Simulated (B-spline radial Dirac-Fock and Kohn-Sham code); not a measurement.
**Ionisation of each subshell: Md⁵³⁺**

System: the Md⁵³⁺ ion, configuration [Kr] 4d10 4f2; nuclear rms radius 5.8921 fm (A = 258).

The computed values come from a B-spline atomic structure program: Dirac-Fock ΔSCF + Breit + QED. Electron correlation is not included. Energies are counted from the vacuum level.

All terms are in eV, carry their sign (relaxation lowers the binding energy) and add up to the binding energy; ⟨r⟩ is the mean radius of the orbital in the initial state.

```
  subshell  −ε (Koopmans)  relaxation    Gaunt  retardation  self-energy  vacuum polarisation  binding energy  ⟨r⟩ (bohr)
    K (1s)       149322.2      -81.87  -742.45        72.51      -505.26               146.21        148211.3       0.012
   L1 (2s)        31268.3      -36.58   -97.35         8.06       -88.57                25.18         31079.0       0.049
L2 (2p1/2)        30319.2      -43.07  -161.33        14.18       -12.49                 4.22         30120.7       0.039
L3 (2p3/2)        24154.2      -35.01   -97.41        24.38        -8.34                -0.68         24037.2       0.050
   M1 (3s)        10123.9      -12.04   -21.54         1.92       -21.14                 6.09         10077.2       0.126
M2 (3p1/2)         9693.7      -13.48   -34.35         2.44        -3.62                 1.15          9645.8       0.118
M3 (3p3/2)         8202.8      -10.57   -20.68         5.32        -2.43                -0.21          8174.3       0.138
M4 (3d3/2)         7549.6      -13.39   -15.37         1.49         1.13                -0.24          7523.2       0.118
M5 (3d5/2)         7266.8      -12.39   -11.16         1.63         0.44                -0.22          7245.1       0.124
   N1 (4s)         4419.1       -2.24    -6.80         0.71        -6.59                 1.90          4406.1       0.261
N2 (4p1/2)         4219.1       -2.45   -10.47         0.82        -1.10                 0.37          4206.2       0.257
N3 (4p3/2)         3750.5       -1.83    -6.21         1.73        -0.77                -0.07          3743.3       0.288
N4 (4d3/2)         3441.0       -2.12    -4.43         0.53         0.32                -0.07          3435.2       0.276
N5 (4d5/2)         3352.8       -1.89    -3.18         0.60         0.11                -0.07          3348.4       0.285
 N6,7 (4f)         2992.0       -2.39    -1.02         0.21         0.27                -0.05          2989.0       0.261
```

For the deepest level, K (1s), the Breit terms make up -0.452 % of the binding energy, QED -0.242 % and orbital relaxation -0.055 %.

Spin-orbit splittings: 2p 6083.5 eV, 3p 1471.5 eV, 3d 278.1 eV, 4p 462.9 eV, 4d 86.85 eV.

Going to the tabulated ground configuration of the next ion removes an electron from N6,7 (4f), computed at 2989.0 eV. NIST lists 2950 ± 150 eV as the ionisation energy of this species (theoretical), -39.00 eV from the computed value, within the stated uncertainty.
